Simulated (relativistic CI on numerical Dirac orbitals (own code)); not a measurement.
# Sensitivity of the levels of Es5+ to α and to the nuclear radius

These numbers are calculated, not measured: Dirac-Coulomb-Breit CI, orbitals from a KLI potential per configuration, valence Slater integrals scaled by 0.85, P86 correlation energy added to each configuration, derivatives by finite differences, QED left out (own radial code, finite nucleus).

CI space (outside the closed core [Xe] 4f14 5d10 6p6): 5f8 6s2, 5f10, 5f9 6s. The list is cut by size and lacks configurations that can hold low levels.

With x = (α/α₀)² − 1 an excitation energy changes as ω = ω₀ + qx; K = 2q/ω₀ is the relative enhancement. Terms are leading LS components, so labels can repeat. The field-shift factor is F = δν/δ⟨r²⟩ for the transition from the lowest level.

Lowest level 5f8 6s2 7F_6.

```csv
Level,ω₀ (cm⁻¹),q (cm⁻¹),K,F (GHz/fm²)
5f8 6s2 7F_4,5173.4,-1819,-0.703,0.418
5f8 6s2 7F_5,7067.3,8131,2.3,3.59
5f8 6s2 7F_3,10354.4,8079,1.56,4.2
5f8 6s2 7F_2,10470.0,3446,0.658,2.89
5f8 6s2 7F_1,13168.3,10110,1.54,5.31
5f8 6s2 7F_0,13331.5,8646,1.3,4.93
5f8 6s2 3H_6,18118.2,-4088,-0.451,1.99
5f8 6s2 7F_4,20225.1,8706,0.861,6.05
5f8 6s2 5L_10,23867.0,2263,0.19,4.78
5f8 6s2 5D_4,23944.0,2018,0.169,4.77
5f8 6s2 5H_7,24990.2,560.3,0.0448,4.48
5f8 6s2 5H_5,26104.4,3856,0.295,5.65
5f8 6s2 3P_2,26725.3,5346,0.4,6.25
```

At this charge configurations can still be misplaced by up to about 7 % of their energy. Levels and lines within the n = 5 or 6 shells can be off by up to 10 % or somewhat more, and those that change n by about 2 %, since core polarisation is missing.
